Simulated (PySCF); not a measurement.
One molecule, a ladder of functionals, a line

Molecule: `[SiH2](/C=N/[H])[AsH2]`, CH$_{6}$AsNSi.

Numbering as in the mapped SMILES `[H]/[N:1]=[CH:2]/[SiH2:3][AsH2:4]`. Hydrogens are named by the atom that carries them.

GIAO shieldings (ppm, equivalent atoms averaged) in PySCF 2.14.0 with density-fitted response routines on the PBE0-D3(BJ)/def2-SVP geometry, basis pcSseg-2, gas phase, non-relativistic:

```tsv
functional	exact exchange (%)	σ(C2)	σ(Si3)
BLYP	0	-24.2	358.9
BP86	0	-19.5	372.1
PBE	0	-20.2	374.7
B3LYP	20	-21.1	372.1
PBE0	25	-15.9	390.2
BHandHLYP	50	-15.8	391.3
HF	100	-3.9	426.9
```

**Question.** Fit each shielding as a line in the percentage of exact exchange.

**Answer.** σ(C2) = -21.9 + 0.17 x (rms 2.1 ppm); σ(Si3) = 367.8 + 0.57 x (rms 6.5 ppm). The functionals also differ in their semilocal parts, which the line can't hold; Hartree–Fock has no correlation at all.

**Question.** What does the line predict for mPW1PW91 (25 %), and what does the run give?

**Answer.** σ(C2): -17.6 predicted, -16.4 computed; σ(Si3): 382.1 predicted, 387.8 computed ppm.

Time and hardware: 8 timed runs behind this (inputs of 10 atoms) took 22 to 37 s of wall time each (median 32 s), on one thread of AMD EPYC 7R43 or Arm Neoverse V2. Among them: HF/pcSseg-2 NMR shielding, 22 s; BLYP/pcSseg-2 NMR shielding, 37 s. The times give a sense of scale, and aren't a controlled comparison. The hosts were shared, so the times are rough.
